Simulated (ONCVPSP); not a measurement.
## Cm: what ONCVPSP 4.0.1 does with a changed input

Command:

```bash
oncvpsp.x < Cm.dat > Cm.out
```

Input:

```
# ATOM AND REFERENCE CONFIGURATION
# atsym  z   nc   nv     iexc    psfile
  Cm 96.00   13    3        4      upf
#
#   n    l    f
    1    0    2.00
    2    0    2.00
    2    1    6.00
    3    0    2.00
    3    1    6.00
    3    2   10.00
    4    0    2.00
    4    1    6.00
    4    2   10.00
    4    3   14.00
    5    0    2.00
    5    1    6.00
    5    2   10.00
    5    3    7.00
    6    0    2.00
    6    1    6.00
#
# PSEUDOPOTENTIAL AND OPTIMIZATION
# lmax
    3
#
#   l,   rc,      ep,       ncon, nbas, qcut
    0    1.55    0.00    7    9    3.90
    1    1.60    0.00    4    8    5.10
    2    1.35    0.10    4    7    6.30
    3    1.45    0.00    4    9   10.20
#
# LOCAL POTENTIAL
# lloc, lpopt,  rc(5),   dvloc0
    4    2    1.05    0.00
#
# VANDERBILT-KLEINMAN-BYLANDER PROJECTORs
# l, nproj, debl
    0    3    3.50
    1    2    3.00
    2    3    0.80
    3    1    3.40
#
# MODEL CORE CHARGE
# icmod, fcfact, rcfact
    3    2.25    1.70
#
# LOG DERIVATIVE ANALYSIS
# epsh1, epsh2, depsh
   -4.00    5.00    0.02
#
# OUTPUT GRID
# rlmax, drl
    6.00    0.01
#
# TEST CONFIGURATIONS
# ncnf
    4
# nvcnf
#   n    l    f
    5
    5    3    7.00
    6    0    2.00
    6    1    6.00
    6    2    1.00
    7    0    2.00
#
    5
    5    3    7.00
    6    0    2.00
    6    1    6.00
    6    2    1.00
    7    0    1.00
#
    4
    5    3    7.00
    6    0    2.00
    6    1    6.00
    6    2    1.00
#
    6
    5    3    7.00
    6    0    2.00
    6    1    6.00
    6    2    1.00
    7    0    1.00
    7    1    1.00
#
```

This is an input that runs to its end, with one change: ncon of l = 0 set to 7. The unchanged file is no sound one. Note: ghosts flagged at negative energy: d at -145.4 eV; GHOST(+) flagged for p at 104.5 eV, s at 202.6 eV, d at 473.3 eV. A true bound ghost makes a file unfit for plane-wave use.

**Question.** How does the run end?

**Answer.** The program refuses the input: "test_data: must have 3 <= ncon <= 5, l= 0".

```
ONCVPSP  (Optimized Norm-Conservinng Vanderbilt PSeudopotential)
scalar-relativistic version 4.0.1

test_data: must have 3 <= ncon <= 5, l=   0
ERROR: test_data found   1 ERROR; stopping
```
